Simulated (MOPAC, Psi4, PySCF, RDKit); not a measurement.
Conformational energy of SMILES [SiH3]CC[SiH3] (C2H10Si2). Scanned: dihedral Si1–C2–C3–Si4; all other coordinates were relaxed at GFN2-xTB. Points at φ and −φ are mirror images. Heavy atoms are numbered in the order of the SMILES [SiH3]CC[SiH3], hydrogens after them in the order of the atoms that carry them; the mirror image has the same energies with the sign of each dihedral reversed.

RKS-B3LYP/LANL2DZ = restricted B3LYP/LANL2DZ, with its core potentials past Ne // GFN2-xTB in PySCF; PM7, restricted, heats of formation // GFN2-xTB (MOPAC); MMFF94 // GFN2-xTB (RDKit); PBE-D3(BJ)/def2-TZVP // GFN2-xTB (Psi4).

Energies relative to the lowest point of each profile, in mEh; the last columns give the difference from PBE-D3(BJ):

| φ / ° | RKS-B3LYP/LANL2DZ | PM7 | MMFF94 | PBE-D3(BJ)/def2-TZVP | RKS-B3LYP/LANL2DZ − PBE-D3(BJ)/def2-TZVP | PM7 − PBE-D3(BJ)/def2-TZVP | MMFF94 − PBE-D3(BJ)/def2-TZVP |
|---|---|---|---|---|---|---|---|
| -160 | 0.9 | 1.4 | 1.9 | 0.8 | 0.1 | 0.6 | 1.1 |
| -140 | 2.8 | 2.4 | 4.7 | 2.5 | 0.3 | -0.1 | 2.1 |
| -120 | 3.8 | 2.3 | 5.5 | 3.5 | 0.3 | -1.2 | 1.9 |
| -100 | 2.9 | 1.0 | 2.7 | 2.6 | 0.3 | -1.6 | 0.1 |
| -80 | 1.7 | 0.0 | 0.0 | 1.5 | 0.3 | -1.5 | -1.5 |
| -60 | 1.7 | 1.3 | 1.7 | 1.2 | 0.5 | 0.1 | 0.5 |
| -40 | 3.8 | 3.9 | 7.0 | 2.6 | 1.3 | 1.3 | 4.4 |
| -20 | 6.9 | 5.9 | 12.4 | 5.3 | 1.6 | 0.6 | 7.1 |
| 0 | 8.7 | 6.4 | 14.9 | 7.4 | 1.4 | -1.0 | 7.5 |
| 20 | 6.9 | 5.9 | 12.4 | 5.3 | 1.6 | 0.6 | 7.1 |
| 40 | 3.8 | 3.9 | 7.0 | 2.6 | 1.3 | 1.3 | 4.4 |
| 60 | 1.7 | 1.3 | 1.7 | 1.2 | 0.5 | 0.1 | 0.5 |
| 80 | 1.7 | 0.0 | 0.0 | 1.5 | 0.3 | -1.5 | -1.5 |
| 100 | 2.9 | 1.0 | 2.7 | 2.6 | 0.3 | -1.6 | 0.1 |
| 120 | 3.8 | 2.3 | 5.5 | 3.5 | 0.3 | -1.2 | 1.9 |
| 140 | 2.8 | 2.4 | 4.7 | 2.5 | 0.3 | -0.1 | 2.1 |
| 160 | 0.9 | 1.4 | 1.9 | 0.8 | 0.1 | 0.6 | 1.1 |
| 180 | 0.0 | 0.7 | 0.5 | 0.0 | 0.0 | 0.7 | 0.5 |

RKS-B3LYP/LANL2DZ is furthest from PBE-D3(BJ)/def2-TZVP at -20 (1.6 mEh, above); its mean absolute difference over the points is 0.6 mEh.

PM7 is furthest from PBE-D3(BJ)/def2-TZVP at -100 (-1.6 mEh, below); its mean absolute difference over the points is 0.9 mEh.

MMFF94 is furthest from PBE-D3(BJ)/def2-TZVP at 0 (7.5 mEh, above); its mean absolute difference over the points is 2.5 mEh.

MMFF94 has few fitted parameters for silicon.
